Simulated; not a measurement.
`[CH3][Ge]([CH3])([CH3])[F]` + H–F → `[CH3][Ge]([CH3])([F])[F]` + CH₄ at 400 K and 1 bar (ligand exchange at a Ge–C bond).

Gas-phase electronic energies from the program, PBE0-D4/def2-TZVP geometries. CCSD(T)/CBS adds triple-zeta CCSD(T) − MP2 to the extrapolated MP2 energy (def2 sets, frozen cores). This one scheme is used for every species. For Ge outer-core shells are correlated without core-valence functions, which leaves a few kJ/mol of doubt a bond. Scalar relativity is left out up to krypton.

```tsv
species	CCSD(T)/CBS energy (Eh)	H − E (kJ/mol)	S (J/(mol·K))
`[CH3][Ge]([CH3])([CH3])[F]`	-2295.55701	335.0	418.6
H–F	-100.39570	36.5	182.2
`[CH3][Ge]([CH3])([F])[F]`	-2355.52488	241.1	398.0
CH₄	-40.46206	131.3	197.2
```

H − E and S are ideal-gas, rigid-rotor, harmonic terms from PBE0-D4/def2-TZVP. 1 Eh = 2625.50 kJ/mol, R = 8.31446 J/(mol·K).

Task: By hand: ΔE, ΔH, ΔS and ΔG.

Result: ΔE = (-2355.52488) + (-40.46206) − (-2295.55701) − (-100.39570) = -0.03423 Eh = -89.9 kJ/mol. Δ(H − E) = 241.1 + 131.3 − 335.0 − 36.5 = 0.9, so ΔH = -89.0 kJ/mol. ΔS = 398.0 + 197.2 − 418.6 − 182.2 = -5.6 J/(mol·K). ΔG = -89.0 − 400 × (-5.6)/1000 = -86.8 kJ/mol.

Task: By hand: the equilibrium constant, and the temperature at which ΔG would vanish if ΔH and ΔS stayed fixed.

Result: log₁₀ K = −ΔG/(RT ln 10) = 11.3. ΔG = 0 at ΔH/ΔS = 15893 K, far beyond where these terms or the molecules hold.

The number of gas molecules stays the same, so ΔS is small and ΔH decides. A doubt of 5 kJ/mol in ΔE shifts log₁₀ K by 0.7 here. These are equilibria of isolated gas molecules and say nothing of rates. Largest T1 diagnostic: 0.011 (customary marks: 0.02 for closed shells, 0.045 for open ones).

Wall times of runs on species here (2 to 14 atoms): PBE0-D4/def2-TZVP relaxation (4 runs), 0.76 to 21 s each; PBE0-D4/def2-TZVP vibrational analysis (4 runs), 1.2 s to 3.9 min each. They ran on 2 to 4 threads of Arm Neoverse V2 or Intel Xeon Platinum 8488C (where recorded). Some hosts were shared, and the program was a development build.
